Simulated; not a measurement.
Q: Coulomb parameter of the 5f shell of the mendelevium ion Md+ in the model configuration [Rn] 5f13 7s1, as a second difference U = [E(n + 1) + E(n - 1) - 2 E(n)] / (1)^2 with all orbitals relaxed. "Bare": the charge of the atom changes with n. "Screened": the 7s shell takes up the change at fixed total charge, which measures U(5f,5f) + U(7s,7s) - 2 U(5f,7s). Calculated with a radial shooting solver on a logarithmic mesh with Libxc functionals: Dirac Kohn-Sham, LDA (Slater exchange, Perdew-Wang correlation), spin-unpolarised, spherical densities, finite nucleus; open shells are shared between the two j in proportion to 2j + 1; Fermi nuclear charge, rms radius 5.89 fm (estimated from 0.836 A^(1/3) + 0.57 fm). Estimate both.

A: U(bare) = 13.030 eV, U(screened by 7s) = 4.083 eV.

Time and hardware: 5 timed runs behind this needed 0.26 to 0.87 s of wall time each (median 0.27 s), on one thread (processor not recorded).
